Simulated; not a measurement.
A set of 12 reactions (carbene extrusion), with CCSD(T)/CBS values in kJ/mol:

```csv
reaction,ΔE
`NCC[SiH2]F` → `[CH2]` (triplet) + `NC[SiH2]F`,449.1
`FC([SiH3])CBr` → `FC([SiH3])Br` + `[CH2]` (triplet),440.8
`COB(C)O` → `[CH2]` (triplet) + `CB(O)O`,391.4
`CB(N)[SiH2]Cl` → `NB[SiH2]Cl` + `[CH2]` (triplet),481.1
`C[S][Ge][SH]` → `[CH2]` (triplet) + `[SH][Ge][SH]`,425.6
`CB(S)CF` → `[CH]F` + `CBS`,397.7
`CC(C)(C)F` → `CC(C)F` + `[CH2]` (triplet),454.6
`BrCI` → `BrI` + `[CH2]` (triplet),400.5
`BCBCl` → `BBCl` + `[CH2]` (triplet),517.7
`BCN[SiH2]C` → `BCN[SiH3]` + `[CH2]` (triplet),481.6
`CCC(CC)C(C)C` → `CCC(C)C(C)C` + `[CH2]` (triplet),432.5
`[SiH3]CC=[Se]` → `[SiH3]C=[Se]` + `[CH2]` (triplet),459.6
```

Program: an electronic-structure code. Geometries: PBE0-D4/def2-TZVP. ΔE: electronic, gas phase. CCSD(T)/CBS adds triple-zeta CCSD(T) − MP2 to the extrapolated MP2 energy (def2 sets, frozen cores). This one scheme is used for every species. DFT in def2-TZVPP. B3LYP here is the variant with VWN-RPA as its local correlation; programs differ in this. Triplets are unrestricted, without spin–orbit coupling. Elements past krypton have def2 core potentials. For Br, Ge, I, Se outer-core shells are correlated without core-valence functions, which leaves a few kJ/mol of doubt a bond. Scalar relativity is left out up to krypton. Each species was taken in one conformer, which may not be the lowest.

(1) Give the mean, mean absolute and largest difference (level minus CCSD(T)/CBS, kJ/mol) for: PBE-D4, B3LYP-D4, ωB97X-V, B2PLYP, PBE, B3LYP, MP2/def2-TZVPP, SCS-MP2/def2-TZVPP, CCSD/def2-TZVPP, CCSD(T)/def2-TZVPP, HF/def2-QZVPP, MP2/def2-QZVPP, HF/CBS(def2), MP2/CBS(def2). (Best estimate.)

The largest T1 diagnostic in the set is 0.018, for `[CH]F` (customary mark 0.02).

CCSD(T)/CBS is a level of theory with its own doubt, and the functionals carry their triple-zeta basis error, so these figures describe this set and don't rank the functionals.

Answers

(1) Computed: 
| level | mean | mean absolute | largest |
| --- | --- | --- | --- |
| PBE-D4 | 6.7 | 6.7 | 17.9 |
| B3LYP-D4 | -7.8 | 7.9 | -15.0 |
| ωB97X-V | 9.5 | 9.5 | 16.1 |
| B2PLYP | -10.0 | 10.0 | -15.0 |
| PBE | -0.5 | 3.9 | 10.2 |
| B3LYP | -19.1 | 19.1 | -26.1 |
| MP2/def2-TZVPP | 5.7 | 5.9 | 20.8 |
| SCS-MP2/def2-TZVPP | 2.6 | 2.8 | 15.2 |
| CCSD/def2-TZVPP | -21.6 | 21.6 | -27.1 |
| CCSD(T)/def2-TZVPP | -10.4 | 10.4 | -13.9 |
| HF/def2-QZVPP | -142.6 | 142.6 | -161.3 |
| MP2/def2-QZVPP | 11.5 | 11.5 | 24.6 |
| HF/CBS(def2) | -142.6 | 142.6 | -161.8 |
| MP2/CBS(def2) | 16.0 | 16.0 | 27.9 |

Wall times of runs on species here (2 to 26 atoms): PBE-D4/def2-TZVPP single point (26 runs), 0.5 to 4.9 s each on 2 to 6 threads, plus one NVIDIA H100 GPU for 2 of the runs; wB97X-V/def2-TZVPP single point (26 runs), 0.96 to 14 s each on 2 to 6 threads, plus one NVIDIA H100 GPU for 2 of the runs; PBE0-D4/def2-TZVP relaxation (26 runs), 2.4 s to 2.6 min each on 2 to 6 threads, plus one NVIDIA H100 GPU for 4 of the runs; PBE0-D4/def2-TZVP vibrational analysis (16 runs), 1.9 s to 3.3 min each on 2 to 4 threads. They ran on various AMD EPYC, Arm Neoverse and Intel Xeon processors (where recorded). Some hosts and some GPUs were shared, and the program was a development build.
